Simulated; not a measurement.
A made-up structure of CH6B2O, singlet:

```xyz
10
angstrom
B -0.8269 1.0487 -0.3665
B 0.0306 -0.1681 -1.0975
O 0.6251 -0.8867 -0.5311
C 0.5914 -0.6793 0.8694
H -0.2911 2.1786 -0.2179
H -2.0345 0.8577 -0.0654
H 0.1412 -0.4549 -2.3078
H 0.1010 -1.5817 1.2294
H 0.0377 0.1123 1.3925
H 1.6256 -0.4265 1.0950
```

It is relaxed with PBE-D4/def2-SVP and then PBE0-D4/def2-TZVP. Atoms count as bonded within 1.22 times the sum of their covalent radii (H–H: 0.88 Å). The end point is not checked to be a true minimum.

Question: Does its bonding change? (A judgement: the text doesn't fix the answer.)

Answer: The calculation gives: No: no bond forms or breaks.

Where it ends: The first stage lowers the energy by 3.58 eV in 8 steps. It ends as CH₆B₂O ([BH2][BH][O][CH3]):
B1  (-0.980, 1.227, -0.568)
B2  (-0.052, -0.059, -1.103)
O3  (0.677, -0.937, -0.388)
C4  (0.749, -0.870, 1.020)
H5  (-0.542, 2.342, -0.492)
H6  (-2.155, 1.118, -0.348)
H7  (-0.021, -0.239, -2.300)
H8  (0.378, -1.806, 1.443)
H9  (0.155, -0.038, 1.416)
H10  (1.791, -0.737, 1.319)
(Å)

Labels in which every atom is bracketed show which atoms are joined, not bond orders.

For scale, one of the runs: PBE0-D4/def2-TZVP relaxation, 160 basis functions, launched by `dft run in.yaml --threads 2 --pin off --events-out ev --progress --plain --max-ram 4352MiB`. Hardware: 2 CPU threads of an AMD EPYC 7R43, shared host. Wall time about 29 s.
